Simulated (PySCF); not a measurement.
Compound: benzofuran, C8H6O.
Cartesian coordinates in Å at the PBE0-D3(BJ)/def2-SVP level; atoms count from 1:
```xyz
15
C8H6O angstrom
C     -2.044   -0.686    0.004
C     -2.053    0.720   -0.054
C     -0.870    1.451   -0.064
C      0.311    0.720   -0.012
O      1.567    1.226   -0.012
C      2.414    0.167    0.047
C      1.754   -1.019    0.086
C      0.353   -0.686    0.047
C     -0.853   -1.400    0.055
H     -2.995   -1.223    0.010
H     -3.008    1.248   -0.093
H     -0.858    2.541   -0.109
H      3.473    0.415    0.055
H      2.205   -2.008    0.135
H     -0.856   -2.491    0.101
```

All values: CAM-B3LYP/def2-SVPD (PySCF, non-relativistic), on one gas-phase PBE0-D3(BJ)/def2-SVP geometry that isn't relaxed in the solvent. The solvent is an IEF-PCM continuum (van der Waals radii × 1.2), and excitations are vertical TDDFT with non-equilibrium linear response and a frozen core. Only the electrostatic response of the medium enters.

Gas-phase singlets (H = HOMO, L = LUMO):

```tsv
state	E (eV)	λ (nm)	f	leading configurations
S1	5.139	241	0.049	H-1→L 50%, H→L+1 28%
S2	5.389	230	0.159	H→L 72%, H-1→L 13%
S3	6.372	195	0.364	H→L+1 61%, H-1→L 30%
S4	6.557	189	0.013	H→L+2 90%
S5	6.777	183	0.436	H-1→L+1 82%, H→L 8%
```

Q: How does the list change in acetonitrile (ε = 35.69)?

A: 
```tsv
state	E (eV)	λ (nm)	f	leading configurations	change by rank (eV)
S1	5.135	241	0.088	H-1→L 44%, H→L 26%	-0.004
S2	5.341	232	0.200	H→L 65%, H-1→L 18%	-0.048
S3	6.255	198	0.508	H→L+1 62%, H-1→L 32%	-0.117
S4	6.520	190	0.015	H→L+2 91%	-0.037
S5	6.685	185	0.486	H-1→L+1 87%	-0.092
```

Q: Give the list for dimethylsulfoxide (ε = 46.83), n² = 2.19.

A: 
| state | E (eV) | λ (nm) | f | leading configurations | change by rank (eV) |
| --- | --- | --- | --- | --- | --- |
| S1 | 5.128 | 242 | 0.107 | H-1→L 43%, H→L 29% | -0.011 |
| S2 | 5.325 | 233 | 0.208 | H→L 62%, H-1→L 20% | -0.064 |
| S3 | 6.220 | 199 | 0.549 | H→L+1 62%, H-1→L 32% | -0.152 |
| S4 | 6.514 | 190 | 0.016 | H→L+2 90% | -0.043 |
| S5 | 6.658 | 186 | 0.499 | H-1→L+1 88% | -0.119 |

Q: The ground-state energy changes by -0.163 eV from gas to dimethylsulfoxide. By how much does the total energy of gas-phase S2 change?

A: E(S2) = E(S0) + excitation energy, so it changes by -0.163 − 0.064 = -0.227 eV: it is lowered more than the ground state, which is what a red shift means. This is the vertical state, with the slow part of the continuum still set for S0.

Q: How do the frontier levels move from gas to dimethylsulfoxide?

A: 
| orbital | gas (eV) | solvent (eV) | change (eV) | Löwdin shares, gas | Löwdin shares, solvent |
| --- | --- | --- | --- | --- | --- |
| LUMO+2 | 1.56 | 1.60 | +0.04 | C7 16 %, C6 14 %, H14 9 %, C9 9 % | C6 14 %, C7 13 %, C9 9 %, O5 9 % |
| LUMO+1 | 1.21 | 1.16 | -0.05 | C1 20 %, C4 19 %, C2 12 %, C9 12 % | C1 20 %, C4 19 %, C2 12 %, C9 12 % |
| LUMO | 0.28 | 0.27 | -0.01 | C9 16 %, C6 15 %, C3 15 %, C2 14 % | C9 16 %, C3 15 %, C6 15 %, C2 14 % |
| HOMO | -7.71 | -7.73 | -0.02 | C6 18 %, C7 15 %, C2 15 %, C9 11 % | C6 18 %, C7 16 %, C2 15 %, C9 11 % |
| HOMO-1 | -8.20 | -8.27 | -0.07 | C1 23 %, C4 17 %, C9 12 %, C3 12 % | C1 23 %, C4 17 %, C9 13 %, C3 12 % |
| HOMO-2 | -9.94 | -9.98 | -0.04 | C7 23 %, C8 16 %, C6 11 %, C3 11 % | C7 23 %, C8 16 %, C3 11 %, C6 11 % |
| HOMO-3 | -11.15 | -11.12 | +0.03 | C8 13 %, C4 13 %, C9 12 %, C3 10 % | C8 13 %, C9 12 %, C4 12 %, C3 10 % |

The HOMO–LUMO gap goes from 7.99 to 8.00 eV.

Timing: 3 timed runs behind this (TDDFT CAM-B3LYP/def2-SVPD; inputs of 15 atoms) took 38 s to 3.3 min of wall time each, on one thread of Intel Xeon at 2.6 GHz (where recorded). Some hosts were shared, so the times are rough.
